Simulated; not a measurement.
Reactions of `[CH3][Al]([NH2])[SiH3]`.

Isolated molecules relaxed with PBE0-D4/def2-TZVP; ΔE leaves out vibrations. CCSD(T)/CBS adds triple-zeta CCSD(T) − MP2 to the extrapolated MP2 energy (def2 sets, frozen cores). This one scheme is used for every species. No spin–orbit coupling; open shells (•) take unrestricted orbitals. One conformer a species, not always the lowest.

(1) Order these by ΔE at CCSD(T)/CBS, lowest first. (Best estimate.)
A. `[CH3][Al]([NH2])[SiH3]` + `F[SiH3]` → `[CH3][Al]([NH2])[SiH2]F` + SiH₄
B. `[CH3][Al]([NH2])[SiH3]` + SiH₄ → `[CH3][Al]([SiH3])[SiH3]` + NH₃
C. `[CH3][Al]([NH2])[SiH3]` + NH₃ → `[CH3][Al]([NH2])[NH2]` + SiH₄
D. `[CH3][Al]([NH2])[SiH3]` + H₂ → `[CH3][AlH][SiH3]` + NH₃
E. `[CH3][Al]([NH2])[SiH3]` + H–F → `[NH2][Al]([F])[SiH3]` + CH₄
F. `[CH3][Al]([NH2])[SiH3]` → `[CH3][Al][NH2]`• + `[SiH3]`•
G. `[CH3][Al]([NH2])[SiH3]` + H₂O → `[CH3][Al]([OH])[SiH3]` + NH₃
H. `[CH3][Al]([NH2])[SiH3]` + HCl → `[CH3][Al]([NH2])[Cl]` + SiH₄

Largest T1 diagnostic: 0.015, for `[SiH3]`•.

## Answers

(1) E (-46.2 kcal/mol), H (-39.8 kcal/mol), C (-19.0 kcal/mol), G (-10.0 kcal/mol), A (+3.2 kcal/mol), D (+20.3 kcal/mol), B (+22.8 kcal/mol), F (+75.1 kcal/mol).

Wall times of runs on species here: PBE0-D4/def2-TZVP vibrational analysis (17 runs), 0.15 s to 2.7 min each. They ran on 2 to 4 threads of various AMD EPYC, Arm Neoverse and Intel Xeon processors (where recorded), plus one NVIDIA H100 GPU for one of the runs. Some shared hosts and GPUs; development build.
